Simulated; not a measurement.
The numbers below are computed, except where a source is named.
Cu XV, 15 electrons, occupied as [Ne] 3s2 3p3. Level of theory: Dirac Kohn-Sham, RPBE, spin-unpolarised, spherical densities, point nucleus; open shells fill j = l - 1/2 first (a radial shooting solver on a logarithmic mesh with Libxc functionals).

X-ray form factor f0, the Fourier transform of the density (f0(0) = 15):

sin(theta)/lambda (1/angstrom)  f0 (electrons)
0.05                                    14.953
0.1                                     14.814
0.15                                    14.587
0.2                                     14.282
0.25                                    13.907
0.3                                     13.475
0.4                                     12.494
0.5                                     11.442
0.6                                     10.411
0.8                                      8.635
1                                        7.345
1.25                                     6.234
1.5                                      5.380
2                                        3.900

Cost: the calculation behind this took 0.09 s of wall time on one thread (processor not recorded).
